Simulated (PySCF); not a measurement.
[Pt(CO)3(C2H4)], neutral singlet in the gas phase. 

Cartesian coordinates (Å):
```xyz
13

Pt    -0.3052    -0.0203     0.1907
O     -1.2203    -2.8305     1.1451
C     -0.8249    -1.8145     0.7601
O     -2.0385     1.1455    -2.1223
C     -1.3198     0.7137    -1.3266
O     -0.0640     1.8743     2.6395
C     -0.0884     1.1838     1.7124
C      2.0611     0.3884    -0.6163
C      1.7379    -0.8750    -1.0393
H      1.9276     1.2588    -1.2673
H      2.6089     0.5498     0.3183
H      2.0190    -1.7572    -0.4543
H      1.3362    -1.0548    -2.0420
```
Charge 0, spin multiplicity 1.

All levels are single points at this geometry (TPSS-D3(BJ)/def2-SVP); Pople sets use spherical d functions. Orbital energies aren't observables, and empty levels follow the basis.

```json
[
 {"level": "PBE-D3(BJ)/def2-TZVP in PySCF", "HOMO (eV)": "-6.09", "LUMO (eV)": "-2.45", "gap (eV)": "3.65", "dipole (D)": "2.64", "vertical IE, Delta-SCF (eV)": "–"},
 {"level": "TPSSh-D3(BJ)/def2-TZVP in PySCF", "HOMO (eV)": "-6.49", "LUMO (eV)": "-1.95", "gap (eV)": "4.54", "dipole (D)": "2.76", "vertical IE, Delta-SCF (eV)": "–"},
 {"level": "B3LYP/6-311+G** (LANL2DZ on Pt) in PySCF", "HOMO (eV)": "-6.97", "LUMO (eV)": "-1.83", "gap (eV)": "5.15", "dipole (D)": "2.74", "vertical IE, Delta-SCF (eV)": "–"},
 {"level": "B3LYP/6-31G* (LANL2DZ on Pt) in PySCF", "HOMO (eV)": "-6.69", "LUMO (eV)": "-1.49", "gap (eV)": "5.20", "dipole (D)": "2.82", "vertical IE, Delta-SCF (eV)": "8.62"},
 {"level": "B3LYP/LANL2DZ in PySCF", "HOMO (eV)": "-6.92", "LUMO (eV)": "-1.88", "gap (eV)": "5.04", "dipole (D)": "2.99", "vertical IE, Delta-SCF (eV)": "–"},
 {"level": "BP86/6-31G* (LANL2DZ on Pt) in PySCF", "HOMO (eV)": "-5.99", "LUMO (eV)": "-2.30", "gap (eV)": "3.69", "dipole (D)": "2.76", "vertical IE, Delta-SCF (eV)": "–"},
 {"level": "M06-2X/6-31G* (LANL2DZ on Pt) in PySCF", "HOMO (eV)": "-8.04", "LUMO (eV)": "-0.32", "gap (eV)": "7.72", "dipole (D)": "2.53", "vertical IE, Delta-SCF (eV)": "–"},
 {"level": "PBE/6-31G* (LANL2DZ on Pt) in PySCF", "HOMO (eV)": "-5.88", "LUMO (eV)": "-2.20", "gap (eV)": "3.68", "dipole (D)": "2.72", "vertical IE, Delta-SCF (eV)": "8.56"},
 {"level": "HF/6-31G* (LANL2DZ on Pt) in PySCF", "HOMO (eV)": "-9.21", "LUMO (eV)": "1.95", "gap (eV)": "11.16", "dipole (D)": "3.03", "vertical IE, Delta-SCF (eV)": "7.49"}
]
```
